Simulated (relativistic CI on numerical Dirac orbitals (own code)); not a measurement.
**Forbidden lines of Cf69+**

These numbers are calculated, not measured: Dirac-Coulomb-Breit CI, separate exchange-only KLI orbitals for each configuration, model QED, unscaled Slater integrals (own radial code, finite nucleus).

CI space (outside the closed core [Ar]): 3d¹⁰4s, 3d¹⁰4p, 3d¹⁰4d, 3d¹⁰4f, 3d¹⁰5s, 3d¹⁰5p, 3d¹⁰5d, 3d¹⁰5f, 3d¹⁰5g, 3d⁹4p², 3d⁹4s², 3d⁸4s4p², 3d¹⁰6s, 3d⁹4p4d, 3d¹⁰6p, 3d¹⁰6d. Levels of other configurations are missing.

```csv
λ vac (Å),Lower,Upper,Type,A (s⁻¹),gf,Branching (%)
2.9096,3d¹⁰4p ²P°1/2 [2],3d⁹4p4d ⁴F°5/2 [77],E2,3.84e+10,2.92e-04,n/a
3.0771,3d¹⁰4p ²P°3/2 [3],3d⁹4p4d ²P°3/2 [117],E2,1.69e+11,9.61e-04,n/a
3.0845,3d¹⁰4p ²P°3/2 [3],3d⁹4p4d ²P°1/2 [113],E2,1.50e+11,4.29e-04,n/a
3.0900,3d¹⁰4p ²P°1/2 [2],3d⁹4p4d ²F°5/2 [57],E2,2.07e+11,1.78e-03,n/a
3.0914,3d¹⁰4p ²P°1/2 [2],3d⁹4p4d ²P°3/2 [55],E2,2.16e+11,1.24e-03,n/a
3.0928,3d¹⁰4p ²P°3/2 [3],3d⁹4p4d ²P°1/2 [110],E2,7.62e+10,2.19e-04,n/a
3.0945,3d¹⁰4p ²P°3/2 [3],3d⁹4p4d ²D°5/2 [108],E2,1.40e+11,1.21e-03,n/a
3.0996,3d¹⁰4p ²P°3/2 [3],3d⁹4p4d ²F°7/2 [106],E2,1.02e+11,1.18e-03,n/a
3.1784,3d¹⁰4p ²P°1/2 [2],3d⁹4p4d ⁴F°5/2 [37],E2,3.30e+10,3.00e-04,n/a
3.1824,3d¹⁰4p ²P°1/2 [2],3d⁹4p4d ⁴D°3/2 [35],E2,2.07e+10,1.26e-04,n/a
3.1857,3d¹⁰4p ²P°1/2 [2],3d⁹4p4d ⁴P°1/2 [34],M1,1.18e+09,3.60e-06,n/a
3.3611,3d¹⁰4p ²P°1/2 [2],3d⁹4p² ²D5/2 [31],M2,1.02e+08,1.03e-06,n/a
3.3632,3d¹⁰4p ²P°3/2 [3],3d⁹4p² ²F7/2 [61],M2,2.28e+08,3.10e-06,n/a
3.3665,3d¹⁰4p ²P°1/2 [2],3d⁹4p² ²F5/2 [28],M2,1.69e+08,1.72e-06,n/a
3.6517,3d¹⁰4s ²S1/2 [1],3d⁹4p² ²D5/2 [21],E2,2.77e+08,3.32e-06,n/a
3.7355,3d¹⁰4s ²S1/2 [1],3d⁹4s² ²D3/2 [19],E2,4.68e+10,3.92e-04,38.1
3.8493,3d¹⁰4p ²P°3/2 [3],3d⁹4p² ⁴D7/2 [26],M2,6.47e+07,1.15e-06,n/a
4.0446,3d¹⁰4s ²S1/2 [1],3d⁹4s² ²D5/2 [17],E2,4.05e+10,5.96e-04,98.3
26.632,3d⁹4p² ⁴D7/2 [26],3d⁹4p² ²F7/2 [61],M1,2.33e+08,1.98e-04,n/a
26.637,3d⁹4p² ⁴D7/2 [26],3d⁹4p² ⁴F9/2 [60],M1,3.15e+08,3.35e-04,n/a
26.784,3d⁹4p² ⁴F5/2 [44],3d⁹4p² ²F7/2 [98],M1,4.62e+08,3.97e-04,n/a
26.952,3d⁹4p² ²F5/2 [28],3d⁹4p² ²F7/2 [61],M1,3.60e+08,3.14e-04,n/a
26.975,3d⁹4p² ²G7/2 [45],3d⁹4p² ²F7/2 [98],M1,3.63e+08,3.17e-04,n/a
27.047,3d⁹4p² ²G9/2 [29],3d⁹4p² ⁴F9/2 [60],M1,3.40e+08,3.73e-04,n/a
27.405,3d⁹4p² ²D5/2 [21],3d⁹4p² ²F5/2 [28],M1,4.87e+08,3.29e-04,n/a
27.447,3d⁹4p² ²F7/2 [33],3d⁹4p² ⁴F9/2 [60],M1,1.78e+08,2.01e-04,n/a
27.744,3d⁹4p² ²D5/2 [21],3d⁹4p² ⁴D7/2 [26],M1,4.92e+08,4.54e-04,n/a
27.981,3d⁹4p4d ²H°9/2 [75],3d⁹4p4d ²H°11/2 [134],M1,4.17e+08,5.88e-04,n/a
28.018,3d⁹4p4d ²G°9/2 [58],3d⁹4p4d ⁴G°11/2 [105],M1,3.50e+08,4.94e-04,n/a
28.230,3d⁹4p4d ²H°11/2 [52],3d⁹4p4d ⁴H°13/2 [101],M1,4.08e+08,6.83e-04,n/a
```

Terms are leading LS components. Brackets give the number of a level in order of energy, since labels repeat. The list gives strong lines, with weight on those to low levels, among the lowest 147 of 358 levels, so that lines to higher ones, which can be the strongest, are missing. Levels whose partners in the same complex of configurations lie outside the list can be far off, and so can their lines. Rates are taken at the computed energies, electric ones in the length gauge.

At this charge energies of transitions that change n are usually good to better than 1 %, and those within a shell (Δn = 0) to a few per cent.

LS names give the leading component of a level, which can be under half, so a name can repeat, a term be missing and a line seem to break the LS rules.

Cost: the calculation behind this took 1.2 s (wall time) on one thread (processor not recorded).
